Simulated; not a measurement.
Molecular dynamics of C$_{2}$H$_{10}$ClNSi

The input (input.yaml):

```yaml
crystal:
  periodic: [false, false, false]
  atoms:
    - { symbol: Si, position_ang: [-0.2644, 0.4857, 0.951] }
    - { symbol: C, position_ang: [0.1757, -0.6321, -0.8674] }
    - { symbol: C, position_ang: [-0.36, 0.2604, -1.9722] }
    - { symbol: H, position_ang: [-1.7123, 0.2204, 0.7587] }
    - { symbol: H, position_ang: [-0.1899, 1.9294, 0.7738] }
    - { symbol: "N", position_ang: [-0.0344, -0.5304, 2.3088] }
    - { symbol: H, position_ang: [1.1799, -0.0908, -0.0715] }
    - { symbol: Cl, position_ang: [2.2078, 0.807, 1.033] }
    - { symbol: H, position_ang: [-0.5375, -1.3918, -0.567] }
    - { symbol: H, position_ang: [1.0117, -1.2122, -1.2844] }
    - { symbol: H, position_ang: [-1.2797, 0.7566, -1.6746] }
    - { symbol: H, position_ang: [0.3665, 1.0265, -2.2299] }
    - { symbol: H, position_ang: [-0.5704, -0.3188, -2.8721] }
    - { symbol: H, position_ang: [0.8269, -0.5313, 2.8286] }
    - { symbol: H, position_ang: [-0.82, -0.7786, 2.8853] }
magnetization:
  spin_polarized: true
basis:
  gaussian: { orbitals: STO-3G }
hamiltonian:
  xc: r2scan
md:
  timestep: 0.5
  n_steps: 150
  ensemble: nve
  temperature: 1000.0
  initial_velocities: maxwell_boltzmann
  seed: 156428
```

Command:

```bash
$ dft run input.yaml --threads 1 --pin off --max-ram 2048MiB --backend cpu --events-out ev --progress --plain --runs-dir out
```

It starts from a rough guess of a transition structure, not a stationary point.

Output, in part (warnings, one step line in 5):

```
md step     0: t =     0.00 fs  T =  1000.0 K  F+E_penalty+E_count = -23849.33602017 eV  E_kin = 1.680380 eV  conserved = -23847.65564019 eV  (26 SCF iters)
md step     5: t =     2.50 fs  T =   616.2 K  F+E_penalty+E_count = -23848.68090649 eV  E_kin = 1.035498 eV  conserved = -23847.64540832 eV  (28 SCF iters)
md step    10: t =     5.00 fs  T =   534.8 K  F+E_penalty+E_count = -23848.54677852 eV  E_kin = 0.898651 eV  conserved = -23847.64812744 eV  (28 SCF iters)
md step    15: t =     7.50 fs  T =   581.1 K  F+E_penalty+E_count = -23848.62229114 eV  E_kin = 0.976447 eV  conserved = -23847.64584437 eV  (28 SCF iters)
md step    20: t =    10.00 fs  T =   872.0 K  F+E_penalty+E_count = -23849.11217762 eV  E_kin = 1.465326 eV  conserved = -23847.64685197 eV  (28 SCF iters)
md step    25: t =    12.50 fs  T =  1164.3 K  F+E_penalty+E_count = -23849.60867163 eV  E_kin = 1.956501 eV  conserved = -23847.65217109 eV  (26 SCF iters)
md step    30: t =    15.00 fs  T =  1050.9 K  F+E_penalty+E_count = -23849.41114555 eV  E_kin = 1.765881 eV  conserved = -23847.64526450 eV  (28 SCF iters)
md step    35: t =    17.50 fs  T =  1273.9 K  F+E_penalty+E_count = -23849.79196732 eV  E_kin = 2.140581 eV  conserved = -23847.65138625 eV  (28 SCF iters)
md step    40: t =    20.00 fs  T =  1312.5 K  F+E_penalty+E_count = -23849.85717447 eV  E_kin = 2.205512 eV  conserved = -23847.65166254 eV  (28 SCF iters)
md step    45: t =    22.50 fs  T =  1211.0 K  F+E_penalty+E_count = -23849.68176540 eV  E_kin = 2.034935 eV  conserved = -23847.64683050 eV  (28 SCF iters)
md step    50: t =    25.00 fs  T =  1386.1 K  F+E_penalty+E_count = -23849.97953996 eV  E_kin = 2.329125 eV  conserved = -23847.65041468 eV  (27 SCF iters)
md step    55: t =    27.50 fs  T =  1401.9 K  F+E_penalty+E_count = -23850.00059455 eV  E_kin = 2.355678 eV  conserved = -23847.64491695 eV  (27 SCF iters)
md step    60: t =    30.00 fs  T =  1528.8 K  F+E_penalty+E_count = -23850.21984059 eV  E_kin = 2.569006 eV  conserved = -23847.65083482 eV  (27 SCF iters)
md step    65: t =    32.50 fs  T =  1392.1 K  F+E_penalty+E_count = -23849.98726648 eV  E_kin = 2.339205 eV  conserved = -23847.64806142 eV  (27 SCF iters)
md step    70: t =    35.00 fs  T =  1355.1 K  F+E_penalty+E_count = -23849.92602262 eV  E_kin = 2.277004 eV  conserved = -23847.64901841 eV  (28 SCF iters)
md step    75: t =    37.50 fs  T =  1616.9 K  F+E_penalty+E_count = -23850.36877758 eV  E_kin = 2.716979 eV  conserved = -23847.65179850 eV  (25 SCF iters)
md step    80: t =    40.00 fs  T =  1663.4 K  F+E_penalty+E_count = -23850.44152941 eV  E_kin = 2.795078 eV  conserved = -23847.64645185 eV  (28 SCF iters)
md step    85: t =    42.50 fs  T =  1809.7 K  F+E_penalty+E_count = -23850.69303264 eV  E_kin = 3.041040 eV  conserved = -23847.65199243 eV  (28 SCF iters)
md step    90: t =    45.00 fs  T =  1677.0 K  F+E_penalty+E_count = -23850.46394020 eV  E_kin = 2.818067 eV  conserved = -23847.64587286 eV  (28 SCF iters)
md step    95: t =    47.50 fs  T =  1663.3 K  F+E_penalty+E_count = -23850.44420991 eV  E_kin = 2.795038 eV  conserved = -23847.64917176 eV  (28 SCF iters)
md step   100: t =    50.00 fs  T =  1660.7 K  F+E_penalty+E_count = -23850.43831515 eV  E_kin = 2.790617 eV  conserved = -23847.64769857 eV  (28 SCF iters)
md step   105: t =    52.50 fs  T =  1612.7 K  F+E_penalty+E_count = -23850.36137862 eV  E_kin = 2.709961 eV  conserved = -23847.65141806 eV  (28 SCF iters)
md step   110: t =    55.00 fs  T =  1418.4 K  F+E_penalty+E_count = -23850.02685675 eV  E_kin = 2.383511 eV  conserved = -23847.64334554 eV  (28 SCF iters)
md step   115: t =    57.50 fs  T =  1743.8 K  F+E_penalty+E_count = -23850.58316280 eV  E_kin = 2.930175 eV  conserved = -23847.65298733 eV  (28 SCF iters)
md step   120: t =    60.00 fs  T =  1597.6 K  F+E_penalty+E_count = -23850.32872222 eV  E_kin = 2.684622 eV  conserved = -23847.64409987 eV  (28 SCF iters)
Error: SIGTERM received: run cancelled behind 952 evaluations of the mean field
```

The run was cut off at its time limit. The conserved energy stayed within 0.94 meV per atom of its start (net change 0.77 meV per atom), so the integration is sound. The system heated up, since it started high on the potential surface and ran downhill. The run was cut off by its time limit. A run of 0.06 ps of so small a system gives no equilibrium averages. The orbitals stay closed-shell, which can raise the energy where a bond breaks towards radicals; this wasn't checked here. Limits of this set-up: minimal basis.

The step under study would form Si1–Cl8, C2–H7 and break Si1–C2, H7–Cl8. These pairs go: Si1–Cl8 2.49 → 4.18 Å, C2–H7 1.39 → 4.91 Å, Si1–C2 2.18 → 2.00 Å, H7–Cl8 1.76 → 1.28 Å. In the last frame they stand as before the step (other bonds may differ from the relaxed reactants and products). It ends as C2H9NSi + ClH. Pairs count as bonded within 1.25 times the sum of covalent radii (0.12 Å more for H–H).

Last frame:

```xyz
15
Properties=species:S:1:pos:R:3
Si -1.071 0.229 0.854
C -0.253 -0.510 -0.819
C -0.456 0.278 -2.124
H -2.378 -0.534 0.918
H -1.274 1.793 0.804
N -0.223 -0.297 2.430
H 4.237 0.849 0.620
Cl 3.055 0.856 1.113
H -0.723 -1.458 -0.951
H 0.804 -0.654 -0.604
H -1.369 -0.049 -2.440
H -0.488 1.399 -2.156
H 0.225 -0.048 -2.954
H 0.821 0.187 2.436
H -0.052 -1.344 2.298
```

Run time: 15 min on 1 thread of Arm Neoverse V2, with other jobs on the host, peak memory 0.19 GiB.
